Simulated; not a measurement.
## Nudged elastic band run: C₃H₁₀FNSi

The input (input.yaml):

```yaml
crystal:
  periodic: [false, false, false]
  atoms:
    - { symbol: C, position_ang: [-1.400428, -1.448239, 0.02547] }
    - { symbol: C, position_ang: [0.037577, -1.491692, 0.57313] }
    - { symbol: Si, position_ang: [0.808621, 0.18933, 0.924764] }
    - { symbol: F, position_ang: [-0.21919, 1.02848, 1.933834] }
    - { symbol: C, position_ang: [1.045836, 1.287516, -0.599333] }
    - { symbol: "N", position_ang: [-0.248194, 1.568086, -1.242027] }
    - { symbol: H, position_ang: [-2.08689, -1.003034, 0.764212] }
    - { symbol: H, position_ang: [-1.456402, -0.83309, -0.885539] }
    - { symbol: H, position_ang: [-1.771891, -2.459831, -0.207394] }
    - { symbol: H, position_ang: [0.709611, -2.007731, -0.139456] }
    - { symbol: H, position_ang: [0.083778, -2.083765, 1.505548] }
    - { symbol: H, position_ang: [2.112011, 0.047676, 1.64985] }
    - { symbol: H, position_ang: [1.637094, 2.184646, -0.309947] }
    - { symbol: H, position_ang: [1.682129, 0.722774, -1.306724] }
    - { symbol: H, position_ang: [-0.116251, 2.183151, -2.047942] }
    - { symbol: H, position_ang: [-0.840311, 2.093125, -0.594246] }
basis:
  gaussian: { orbitals: cc-pVDZ }
hamiltonian:
  xc: b3lyp
neb:
  order_check: false
  images: 5
  f_tol: 0.05
  max_iterations: 40
  final_atoms:
    - { symbol: C, position_ang: [-1.34314852, -1.41243903, -0.09082433] }
    - { symbol: C, position_ang: [0.00881019, -1.43259503, 0.64255742] }
    - { symbol: Si, position_ang: [0.87467766, 0.22930845, 0.86994477] }
    - { symbol: F, position_ang: [-0.09348338, 1.16264942, 1.85826519] }
    - { symbol: C, position_ang: [1.08333964, 1.27702189, -0.7032891] }
    - { symbol: "N", position_ang: [-0.15119863, 1.9446169, -1.17619671] }
    - { symbol: H, position_ang: [-2.06122304, -0.74045424, 0.40691018] }
    - { symbol: H, position_ang: [-1.2369751, -1.07310628, -1.13503648] }
    - { symbol: H, position_ang: [-1.79893712, -2.41574995, -0.12405869] }
    - { symbol: H, position_ang: [0.72027752, -2.10102, 0.12079305] }
    - { symbol: H, position_ang: [-0.11353008, -1.86637371, 1.6521138] }
    - { symbol: H, position_ang: [2.16681036, 0.02343203, 1.60173427] }
    - { symbol: H, position_ang: [1.84542923, 2.05408366, -0.51009554] }
    - { symbol: H, position_ang: [1.49839611, 0.66690754, -1.52566925] }
    - { symbol: H, position_ang: [-0.58808034, 2.42308706, -0.38330593] }
    - { symbol: H, position_ang: [-0.83406448, 1.23803327, -1.45964266] }
  initial_path:
    images:
      - { positions_ang: [[-1.400428, -1.448239, 0.02547], [0.037577, -1.491692, 0.57313], [0.808621, 0.18933, 0.924764], [-0.21919, 1.02848, 1.933834], [1.045836, 1.287516, -0.599333], [-0.248194, 1.568086, -1.242027], [-2.08689, -1.003034, 0.764212], [-1.456402, -0.83309, -0.885539], [-1.771891, -2.459831, -0.207394], [0.709611, -2.007731, -0.139456], [0.083778, -2.083765, 1.505548], [2.112011, 0.047676, 1.64985], [1.637094, 2.184646, -0.309947], [1.682129, 0.722774, -1.306724], [-0.116251, 2.183151, -2.047942], [-0.840311, 2.093125, -0.594246]] }
      - { positions_ang: [[-1.38300312, -1.46114586, 0.02168653], [0.03697847, -1.48629387, 0.55192129], [0.79084387, 0.18400685, 0.94240953], [-0.17837525, 0.97859615, 1.97987773], [1.02687377, 1.30926765, -0.55616296], [-0.26434029, 1.6506578, -1.16501651], [-2.07290367, -1.0002328, 0.75964474], [-1.45345102, -0.83896235, -0.89946672], [-1.76146951, -2.45522895, -0.18924543], [0.69766224, -1.98366298, -0.17087031], [0.08029089, -2.10036925, 1.47256458], [2.11946003, 0.01337038, 1.64583445], [1.59112425, 2.21143166, -0.24995809], [1.63660433, 0.77678354, -1.27862602], [-0.26868151, 1.86099568, -1.95145046], [-0.62051348, 2.31818835, -0.86894236]] }
      - { positions_ang: [[-1.36557824, -1.47405272, 0.01790306], [0.03637995, -1.48089575, 0.53071258], [0.77306673, 0.1786837, 0.96005505], [-0.1375605, 0.92871229, 2.02592145], [1.00791154, 1.33101929, -0.51299292], [-0.28048658, 1.73322961, -1.08800601], [-2.05891734, -0.9974316, 0.75507748], [-1.45050003, -0.8448347, -0.91339444], [-1.75104802, -2.45062689, -0.17109686], [0.68571348, -1.95959496, -0.20228461], [0.07680378, -2.11697349, 1.43958116], [2.12690905, -0.02093524, 1.6418189], [1.54515451, 2.23821731, -0.18996918], [1.59107966, 0.83079309, -1.25052804], [-0.42111203, 1.53884037, -1.85495892], [-0.40071596, 2.54325169, -1.14363872]] }
      - { positions_ang: [[-1.34815336, -1.48695958, 0.0141196], [0.03578142, -1.47549762, 0.50950386], [0.7552896, 0.17336055, 0.97770058], [-0.09674575, 0.87882844, 2.07196518], [0.98894931, 1.35277094, -0.46982288], [-0.29663286, 1.81580141, -1.01099552], [-2.04493101, -0.9946304, 0.75051022], [-1.44754905, -0.85070704, -0.92732215], [-1.74062654, -2.44602484, -0.15294829], [0.67376473, -1.93552694, -0.23369892], [0.07331667, -2.13357774, 1.40659775], [2.13435808, -0.05524087, 1.63780336], [1.49918476, 2.26500297, -0.12998027], [1.54555499, 0.88480263, -1.22243006], [-0.57354254, 1.21668505, -1.75846737], [-0.18091844, 2.76831504, -1.41833508]] }
      - { positions_ang: [[-1.34648508, -1.46211939, -0.02086171], [0.02679101, -1.46119676, 0.55385505], [0.79508562, 0.19200985, 0.94178198], [-0.0956583, 0.97343543, 2.00073185], [1.02041275, 1.32752126, -0.54764495], [-0.24815479, 1.85873991, -1.06606258], [-2.05036168, -0.90990501, 0.63597688], [-1.37735773, -0.92484012, -0.99656026], [-1.7600634, -2.43593321, -0.14331842], [0.68926899, -1.99069129, -0.11553493], [0.01103442, -2.04450973, 1.48843643], [2.1451755, -0.02901657, 1.62578033], [1.61459959, 2.19469653, -0.25668536], [1.52983536, 0.81217094, -1.32350979], [-0.57838847, 1.61881905, -1.30008023], [-0.39863379, 2.25822112, -1.43210427]] }
      - { positions_ang: [[-1.3448168, -1.43727921, -0.05584302], [0.0178006, -1.44689589, 0.59820623], [0.83488164, 0.21065915, 0.90586337], [-0.09457084, 1.06804243, 1.92949852], [1.0518762, 1.30227158, -0.62546702], [-0.19967671, 1.90167841, -1.12112965], [-2.05579236, -0.82517963, 0.52144353], [-1.30716642, -0.9989732, -1.06579837], [-1.77950026, -2.42584158, -0.13368855], [0.70477325, -2.04585564, 0.00262906], [-0.05124783, -1.95544172, 1.57027511], [2.15599293, -0.00279227, 1.6137573], [1.73001441, 2.1243901, -0.38339045], [1.51411573, 0.73953924, -1.42458952], [-0.58323441, 2.02095305, -0.84169308], [-0.61634913, 1.74812719, -1.44587347]] }
      - { positions_ang: [[-1.34314852, -1.41243903, -0.09082433], [0.00881019, -1.43259503, 0.64255742], [0.87467766, 0.22930845, 0.86994477], [-0.09348338, 1.16264942, 1.85826519], [1.08333964, 1.27702189, -0.7032891], [-0.15119863, 1.9446169, -1.17619671], [-2.06122304, -0.74045424, 0.40691018], [-1.2369751, -1.07310628, -1.13503648], [-1.79893712, -2.41574995, -0.12405869], [0.72027752, -2.10102, 0.12079305], [-0.11353008, -1.86637371, 1.6521138], [2.16681036, 0.02343203, 1.60173427], [1.84542923, 2.05408366, -0.51009554], [1.49839611, 0.66690754, -1.52566925], [-0.58808034, 2.42308706, -0.38330593], [-0.83406448, 1.23803327, -1.45964266]] }
```

Launched with:

```bash
$ dft run input.yaml --threads 2 --pin off --max-ram 3072MiB --backend cpu --events-out ev --progress --plain --runs-dir out
```

Output, in part (warnings, iteration lines, the closing report on the highest movable image, with atoms numbered from 0):

```
NEB end point (image 0): max|allowed force component| = 8.274e-3 eV/Å (the criterion of neb.relax_end_points is 1.000e-2)
NEB end point (image 6): max|allowed force component| = 8.138e-3 eV/Å (the criterion of neb.relax_end_points is 1.000e-2)
NEB iter   1: max|band force component| = 2.178e2 eV/Å  barrier→ = 45.9175 eV  barrier← = 45.8412 eV  Δτ_max = 0.1987 Å  (183 SCF iters)
NEB iter   2: max|band force component| = 7.315e1 eV/Å  barrier→ = 20.2993 eV  barrier← = 20.2230 eV  Δτ_max = 0.2000 Å  (149 SCF iters)
NEB iter   3: max|band force component| = 4.179e1 eV/Å  barrier→ = 8.9167 eV  barrier← = 8.8404 eV  Δτ_max = 0.1986 Å  (143 SCF iters)
NEB iter   4: max|band force component| = 2.067e1 eV/Å  barrier→ = 4.2188 eV  barrier← = 4.1425 eV  Δτ_max = 0.1847 Å  (144 SCF iters)
NEB iter   5: max|band force component| = 8.750e0 eV/Å  barrier→ = 1.9249 eV  barrier← = 1.8486 eV  Δτ_max = 0.2000 Å  (139 SCF iters)
NEB iter   6: max|band force component| = 6.674e0 eV/Å  barrier→ = 2.6003 eV  barrier← = 2.5240 eV  Δτ_max = 0.0982 Å  (145 SCF iters)
NEB iter   7: max|band force component| = 3.520e0 eV/Å  barrier→ = 1.0508 eV  barrier← = 0.9745 eV  Δτ_max = 0.1914 Å  (141 SCF iters)
NEB iter   8: max|band force component| = 1.199e0 eV/Å  barrier→ = 0.3388 eV  barrier← = 0.2624 eV  Δτ_max = 0.1976 Å  (143 SCF iters)
NEB iter   9: max|band force component| = 8.192e-1 eV/Å  barrier→ = 0.2603 eV  barrier← = 0.1839 eV  Δτ_max = 0.1821 Å  (137 SCF iters)
NEB iter  10: max|band force component| = 5.376e-1 eV/Å  barrier→ = 0.1822 eV  barrier← = 0.1059 eV  Δτ_max = 0.2000 Å  (139 SCF iters)
NEB iter  11: max|band force component| = 2.394e-1 eV/Å  barrier→ = 0.1859 eV  barrier← = 0.1096 eV  CI = image 5  Δτ_max = 0.2000 Å  (136 SCF iters)
NEB iter  12: max|band force component| = 3.148e-1 eV/Å  barrier→ = 0.1863 eV  barrier← = 0.1100 eV  CI = image 5  Δτ_max = 0.1006 Å  (135 SCF iters)
NEB iter  13: max|band force component| = 2.017e-1 eV/Å  barrier→ = 0.1851 eV  barrier← = 0.1087 eV  CI = image 5  Δτ_max = 0.0999 Å  (138 SCF iters)
NEB iter  14: max|band force component| = 1.796e-1 eV/Å  barrier→ = 0.1846 eV  barrier← = 0.1082 eV  CI = image 5  Δτ_max = 0.0997 Å  (138 SCF iters)
NEB iter  15: max|band force component| = 9.768e-2 eV/Å  barrier→ = 0.1841 eV  barrier← = 0.1078 eV  CI = image 5  Δτ_max = 0.0853 Å  (142 SCF iters)
NEB iter  16: max|band force component| = 4.755e-2 eV/Å  barrier→ = 0.1839 eV  barrier← = 0.1076 eV  CI = image 5  Δτ_max = 0.0000 Å  (276 SCF iters)
Total energy: -15360.92198497 eV, -564.5034709406 hartree
Atom 0 at    -1.376586    -1.339120    -0.007153 Å, force     0.000179    -0.000433     0.003660 eV/Å
Atom 1 at     0.032266    -1.428230     0.605156 Å, force    -0.000038     0.004237    -0.006976 eV/Å
Atom 2 at     0.871926     0.227625     0.943820 Å, force     0.014790    -0.002148    -0.009599 eV/Å
Atom 3 at    -0.067924     1.038043     2.049849 Å, force    -0.008753     0.003486     0.007525 eV/Å
Atom 4 at     1.044933     1.318733    -0.593056 Å, force    -0.004085    -0.022347     0.006527 eV/Å
Atom 5 at    -0.198550     1.948801    -1.071466 Å, force     0.002229     0.019404    -0.016594 eV/Å
Atom 6 at    -2.069820    -0.810059     0.667334 Å, force    -0.000963     0.000383     0.000479 eV/Å
Atom 7 at    -1.367483    -0.793518    -0.965010 Å, force     0.001513    -0.002450    -0.001843 eV/Å
Atom 8 at    -1.801061    -2.338180    -0.199203 Å, force    -0.000417    -0.000506     0.000726 eV/Å
Atom 9 at     0.706309    -2.002555    -0.058858 Å, force    -0.001663     0.000243     0.001310 eV/Å
Atom 10 at     0.002550    -1.990189     1.556266 Å, force     0.000268     0.001454     0.002845 eV/Å
Atom 11 at     2.216921     0.019034     1.566436 Å, force     0.000590    -0.003524     0.001063 eV/Å
Atom 12 at     1.804353     2.095741    -0.377587 Å, force    -0.004764     0.004652     0.003313 eV/Å
Atom 13 at     1.515485     0.660618    -1.354575 Å, force     0.000011     0.003073     0.001795 eV/Å
Atom 14 at    -1.029514     1.547292    -0.640218 Å, force     0.009383    -0.005338    -0.002781 eV/Å
Atom 15 at    -0.306706     1.823366    -2.077538 Å, force    -0.008278    -0.000186     0.008550 eV/Å
Dipole moment:     0.050159    -0.444772    -0.409879 e Å
```

The run converged. The profile has 2 maxima (images 2, 5) with wells between them (image 3): this band takes more than one step, which may be the mechanism or a detour left from its start path. A vibrational analysis at the climbing image gives one clearly imaginary mode, 220i cm⁻¹: a first-order saddle point.

Final band (atoms are numbered from 1 in the order of the input):

```csv
image,path coordinate (Å),energy (eV),dihedral Si3–C5–N6–H15 (°)
0,0.00,0.000,178
1,1.37,0.040,-166
2,2.74,0.159,-110
3,4.11,0.098,-75
4,5.48,0.133,-66
5,6.85,0.184,-13
6,8.41,0.076,49
```

Run time: 13 min on 2 threads of Arm Neoverse N1, on a shared host, peak memory 0.41 GiB.
